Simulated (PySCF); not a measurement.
## Stretching NaAt

Set-up: PySCF, scalar-relativistic core potentials, basis sets Na def2-SVP, At def2-SVP with ECP60. Energies in eV from Na + At in their ground configurations at the same level. State: ¹Σ⁺ (singlet), closed shell.

Curves on a restricted Hartree–Fock reference rise too fast on stretching and do not dissociate correctly.

```json
{"R (Å)": "2.416", "PBE0": "-2.487", "PBE": "-2.470", "RHF-CCSD(T)": ""}
{"R (Å)": "2.528", "PBE0": "-2.765", "PBE": "-2.749", "RHF-CCSD(T)": "-2.580"}
{"R (Å)": "2.640", "PBE0": "-2.914", "PBE": "-2.903", "RHF-CCSD(T)": "-2.763"}
{"R (Å)": "2.725", "PBE0": "-2.965", "PBE": "-2.958", "RHF-CCSD(T)": "-2.834"}
{"R (Å)": "2.809", "PBE0": "-2.979", "PBE": "-2.974", "RHF-CCSD(T)": "-2.864"}
{"R (Å)": "2.893", "PBE0": "-2.962", "PBE": "-2.962", "RHF-CCSD(T)": "-2.861"}
{"R (Å)": "3.006", "PBE0": "-2.906", "PBE": "-2.912", "RHF-CCSD(T)": "-2.820"}
{"R (Å)": "3.146", "PBE0": "-2.799", "PBE": "-2.811", "RHF-CCSD(T)": "-2.725"}
{"R (Å)": "3.315", "PBE0": "-2.636", "PBE": "-2.657", "RHF-CCSD(T)": "-2.571"}
{"R (Å)": "3.539", "PBE0": "-2.391", "PBE": "-2.425", "RHF-CCSD(T)": ""}
```

Question: Put a parabola through the three lowest points of the PBE0 curve and estimate Re, k and ωe (reduced mass 20.72 u; 1 eV/Å² = 0.16022 mdyn/Å; ωe = 1302.8·√(k/μ) cm⁻¹).

Answer: Through R = 2.725, 2.809, 2.893 Å the second-order coefficient is 2.20 eV/Å², so Re ≈ 2.805 Å, k ≈ 0.704 mdyn/Å and ωe ≈ 240 cm⁻¹. A polynomial fit of higher order to the unrounded PBE0 energies gives Re = 2.801 Å, k = 0.678 mdyn/Å, ωe = 236 cm⁻¹; anharmonicity and rounding make the difference.

The higher-order fit for each curve: PBE0: Re = 2.801 Å, ωe = 236 cm⁻¹, De = 2.98 eV; PBE: Re = 2.812 Å, ωe = 231 cm⁻¹, De = 2.97 eV; RHF-CCSD(T): Re = 2.842 Å, ωe = 231 cm⁻¹, De = 2.87 eV.

Correlated steps freeze 5 core orbitals. Correlated levels converge slowly with the basis: in double zeta they bind strong bonds too weakly, by up to about 1 eV, and carry superposition errors of some tenths. Spin–orbit coupling is left out, which matters for elements this heavy, above all for dissociation energies. Where the molecule has an RHF reference, its open-shell atoms are computed with UHF.
